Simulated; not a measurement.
Consider the cleavage of the Si–Ge bond: `C#[C][GeH2][SiH3]` + `NB(N)O` → `NB(N)O[SiH3]` + `C#[C][GeH3]`.

Program: an electronic-structure code. Geometries: PBE0-D4/def2-TZVP. ΔE: electronic, gas phase. CBS: MP2 limit from def2 TZ/QZ plus the TZ coupled-cluster correction, frozen cores. Functionals use def2-TZVPP. B3LYP here is the variant with VWN-RPA as its local correlation; programs differ in this. For Ge outer-core shells are correlated without core-valence functions, which leaves a few kJ/mol of doubt a bond. Scalar relativity is left out up to krypton. Each species was taken in one conformer, which may not be the lowest.

```tsv
level	ΔE (kJ/mol)	difference from CCSD(T)/CBS
r2SCAN-D4	-73.5	3.1
PBE0-D4	-63.5	13.1
B3LYP-D4	-78.4	-1.8
ωB97X-V	-77.5	-0.9
ωB97M-V	-79.0	-2.4
B2PLYP	-81.0	-4.4
PBE	-56.7	19.9
PBE0	-63.1	13.5
B3LYP	-77.6	-1.0
SCS-MP2/def2-TZVPP	-86.3	-9.7
CCSD/def2-TZVPP	-80.3	-3.7
CCSD(T)/def2-TZVPP	-77.7	-1.1
HF/def2-QZVPP	-102.8	-26.2
MP2/def2-QZVPP	-81.4	-4.8
SCS-MP2/def2-QZVPP	-86.8	-10.2
CCSD/CBS(def2)	-79.2	-2.6
CCSD(T)/CBS	-76.6	0
```

Largest T1 diagnostic among the species: 0.013.

From PBE to PBE0 (25 % exact exchange), in def2-TZVPP and without D4, ΔE moves by −6.4 kJ/mol. In def2-TZVPP, CCSD(T) changes the Hartree–Fock value by +22.7 kJ/mol (the triples alone add +2.5 kJ/mol) and MP2 changes it by +19.2 kJ/mol.

CCSD(T)/CBS has its own doubt, a few kJ/mol and more with outer-core shells, so smaller differences from it don't rank the levels.

Wall times of runs on species here (7 to 12 atoms): PBE0-D4/def2-TZVPP single point (4 runs), 1.6 to 2.9 s each; B97M-V/def2-TZVPP single point (3 runs), 4.6 to 9 s each; MP2/def2-QZVPP single point (4 runs), 13 to 23 s each; PBE0-D4/def2-TZVP vibrational analysis (3 runs), 76 s to 2.5 min each. They ran on 2 to 4 threads of Arm Neoverse V1 (where recorded). Some hosts were shared, so the times are rough. The program was a development build.
